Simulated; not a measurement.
Reactions of BClH₄N₂ (`NB(N)Cl`).

Calculated with an electronic-structure code (gas phase, PBE0-D4/def2-TZVP geometries, no zero-point term in ΔE). CCSD(T)/CBS is the MP2 limit (def2-TZVPP, def2-QZVPP) plus CCSD(T) − MP2 in def2-TZVPP, frozen cores. This one scheme is used for every species. Functionals use def2-TZVPP. B3LYP here is the variant with VWN-RPA as its local correlation; programs differ in this. Elements past krypton have def2 core potentials. For Br, Ga, Ge, In, Mg, Ti outer-core shells are correlated without core-valence functions, which leaves a few kJ/mol of doubt a bond. Scalar relativity is left out up to krypton. Each species was taken in one conformer, which may not be the lowest.

```
                                                                       reaction  B3LYP-D4 (kcal/mol)
                                        `NB(N)Cl` + `CCCO` → `CB(N)Cl` + `NCCO`                 25.9
                          `NB(N)Cl` + `[GaH2][Br]` → `NB(Cl)Br` + `[NH2][GaH2]`                 26.2
                                               `NB(N)Cl` + H₂S → `NB(N)S` + HCl                  9.0
`NB(N)Cl` + `[OH][Ti]([OH])([OH])[Br]` → `NB(N)Br` + `[OH][Ti]([OH])([OH])[Cl]`                  2.3
            `NB(N)Cl` + `[SiH3][O][Mg][SH]` → `NB(Cl)O[SiH3]` + `[NH2][Mg][SH]`                 16.9
             `NB(N)Cl` + `C[N](C)[InH][OH]` → `NBCl` + `C[N](C)[In]([NH2])[OH]`                 23.1
                                               `NB(N)Cl` + H–F → `NB(N)F` + HCl                -11.8
                                    `NB(N)Cl` + `CCCCCC` → `CB(N)N` + `CCCCCCl`                 22.4
                      `NB(N)Cl` + `[CH3][Ge][Cl]` → `CB(N)Cl` + `[NH2][Ge][Cl]`                 -2.9
              `NB(N)Cl` + `O[CH2][GeH2][SiH3]` → `NB(N)CO` + `[SiH3][GeH2][Cl]`                 -3.1
```

(1) Give the CCSD(T)/CBS values in the same order. (Best estimate.)

Largest T1 diagnostic: 0.024, for `[OH][Ti]([OH])([OH])[Cl]`.

Results:

(1) The calculation gave: 25.8, 23.8, 8.5, 2.2, 18.3, 20.5, -10.1, 22.8, -2.9, -1.6 kcal/mol.

Wall times of runs on species here (2 to 20 atoms): PBE0-D4/def2-TZVPP single point (29 runs), 0.15 to 7.5 s each on 2 to 8 threads, plus one NVIDIA H100 GPU for 4 of the runs; PBE0-D4/def2-TZVP vibrational analysis (26 runs), 1.2 s to 4.9 min each on 2 to 8 threads, plus one NVIDIA H100 GPU for 2 of the runs. They ran on various AMD EPYC and Arm Neoverse processors (where recorded). Some hosts and some GPUs were shared, so the times are rough. The program was a development build.
